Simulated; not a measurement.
The numbers below are computed, except where a source is named.
Minus the highest occupied eigenvalue as an estimate of the ionisation energy, Ru20+ to Ru39+. The LB94 potential has the -1/r tail that LDA and GGA lack but no energy functional. Level of theory: scalar-relativistic Kohn-Sham, LB94 model potential, spin-polarised, spherical densities, finite nucleus; open shells are filled with parallel spins first (spin-orbit coupling, left out, can overturn this in heavy ions); Fermi nuclear charge, rms radius 4.4809 fm (a radial shooting solver on a logarithmic mesh with Libxc functionals).

| species | configuration | HOMO | -e(HOMO) (eV) | <r> (bohr) | IE, NIST (eV) | kind |
|---|---|---|---|---|---|---|
| Ru20+ | [Ar] 3d6 | 3d down | 900.93 | 0.349 | 905 | theory |
| Ru21+ | [Ar] 3d5 | 3d up | 976.32 | 0.342 | 981 | theory |
| Ru22+ | [Ar] 3d4 | 3d up | 1041.1 | 0.337 | 1048 | theory |
| Ru23+ | [Ar] 3d3 | 3d up | 1107.4 | 0.332 | 1115 | theory |
| Ru24+ | [Ar] 3d2 | 3d up | 1175.0 | 0.327 | 1187 | theory |
| Ru25+ | [Ar] 3d1 | 3d up | 1243.8 | 0.322 | 1253 | theory |
| Ru26+ | [Ar] | 3p | 1453.4 | 0.356 | 1447 | semi-emp. |
| Ru27+ | [Ne] 3s2 3p5 | 3p down | 1517.1 | 0.352 | 1507 | semi-emp. |
| Ru28+ | [Ne] 3s2 3p4 | 3p down | 1581.4 | 0.349 | 1577 | semi-emp. |
| Ru29+ | [Ne] 3s2 3p3 | 3p up | 1656.5 | 0.346 | 1659 | semi-emp. |
| Ru30+ | [Ne] 3s2 3p2 | 3p up | 1722.9 | 0.343 | 1743 | semi-emp. |
| Ru31+ | [Ne] 3s2 3p1 | 3p up | 1789.8 | 0.339 | 1794 | semi-emp. |
| Ru32+ | [Ne] 3s2 | 3s | 1953.0 | 0.347 | 1949 | semi-emp. |
| Ru33+ | [Ne] 3s1 | 3s up | 2022.4 | 0.345 | 2013.0 | semi-emp. |
| Ru34+ | [Ne] | 2p | 4770.5 | 0.124 | 4758 | semi-emp. |
| Ru35+ | [He] 2s2 2p5 | 2p down | 4951.8 | 0.123 | 4939 | semi-emp. |
| Ru36+ | [He] 2s2 2p4 | 2p down | 5133.0 | 0.122 | 5136 | semi-emp. |
| Ru37+ | [He] 2s2 2p3 | 2p up | 5362.1 | 0.120 | 5330 | semi-emp. |
| Ru38+ | [He] 2s2 2p2 | 2p up | 5552.4 | 0.119 | 5647 | semi-emp. |
| Ru39+ | [He] 2s2 2p1 | 2p up | 5742.4 | 0.118 | 5861 | semi-emp. |

Reference values: NIST Atomic Spectra Database (exp. = measured, semi-emp. = semi-empirical, theory = theoretical value adopted there). Open shells are spherical and high-spin; term and fine-structure splittings are not resolved.

Timing: 20 timed runs behind this needed 0.07 to 0.14 s of wall time each (median 0.11 s), on one thread (processor not recorded).
